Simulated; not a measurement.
Reactions of CH$_{5}$BGaNS (`[GaH2][NH]B1CS1`).

Computed with an electronic-structure code on PBE0-D4/def2-TZVP structures; ΔE is electronic, products minus reactants. CCSD(T)/CBS adds triple-zeta CCSD(T) − MP2 to the extrapolated MP2 energy (def2 sets, frozen cores). This one scheme is used for every species. For Ga outer-core shells are correlated without core-valence functions, which leaves a few kJ/mol of doubt a bond. Scalar relativity is left out up to krypton. One conformer a species, not always the lowest. Close contacts that the SMILES don't draw, and that count in the energies: Ga···O 2.21 Å in `OB[NH][GaH2]`.

| reaction | MP2/CBS(def2) (kJ/mol) |
| --- | --- |
| `[GaH2][NH]B1CS1` + `[BH2][GaH][CH3]` → `[CH3][GaH][B]1CS1` + `B[NH][GaH2]` | -60 |
| `[GaH2][NH]B1CS1` + `C=CCl` → `ClB1CS1` + `C=C[NH][GaH2]` | 9 |
| `[GaH2][NH]B1CS1` + `CCO` → `CC[O][GaH2]` + `NB1CS1` | -5 |
| `[GaH2][NH]B1CS1` + `BO` → `B[O][GaH2]` + `NB1CS1` | 0 |
| `[GaH2][NH]B1CS1` + `PP` → `P[PH][GaH2]` + `NB1CS1` | 1 |
| `[GaH2][NH]B1CS1` + `[CH3][AlH][O][SiH3]` → `[CH3][AlH][O][SiH2][GaH2]` + `NB1CS1` | 64 |
| `[GaH2][NH]B1CS1` + BH₃ → `B1CS1` + `B[NH][GaH2]` | -31 |
| `[GaH2][NH]B1CS1` + `OBF` → `FB1CS1` + `OB[NH][GaH2]` | 53 |

Give the CCSD(T)/CBS values in the same order. (Estimate.)

The calculation gave: -57, 11, -5, -1, 4, 55, -33, 49 kJ/mol.

Largest T1 diagnostic: 0.016, for `B1CS1`.

Wall times of runs on species here: PBE0-D4/def2-TZVP vibrational analysis (21 runs), 3.5 s to 3.6 min each. They ran on 2 to 4 threads of various AMD EPYC, Arm Neoverse and Intel Xeon processors (where recorded), plus one NVIDIA H100 GPU for 2 of the runs. Some shared hosts and GPUs; development build.
